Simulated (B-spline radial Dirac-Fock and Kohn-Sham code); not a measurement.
## Es⁸⁵⁺: scattering cross sections and density moments

System: einsteinium as Es⁸⁵⁺ in the configuration [Ne] 3s2 3p2.

These are calculated numbers from a B-spline atomic structure program; the model is Dirac-Fock orbitals of the configuration average with a finite nucleus.

- Sum of ⟨r⟩: 0.9033 bohr
- Sum of ⟨r²⟩: 0.09466 bohr²
- Sum of ⟨1/r⟩: 580.08 per bohr
- Langevin diamagnetic susceptibility: -0.0750 × 10⁻⁶ cm³/mol
- Lamb shielding (α²/3)Σ⟨1/r⟩: 10300 ppm

Coherent scattering is the Thomson cross section weighted by f₀², without anomalous dispersion; incoherent scattering is Klein-Nishina weighted by S. The Lamb formula is the non-relativistic shielding expression. Electron correlation is left out. A dash stands where the photon energy is too low for the impulse approximation behind that column.

```
hν (keV)  coherent (b)  incoherent (b)  incoherent per electron (b)
       1         130.3               –                            –
  8.0478         127.7               –                            –
      10         126.3               –                            –
      20         115.5               –                            –
      50         74.41               –                            –
     200         14.48           3.842                        0.274
     500         3.266           3.492                        0.249
    1000        0.9288           2.771                        0.198
```

Incoherent scattering overtakes coherent scattering between 200 and 500 keV.
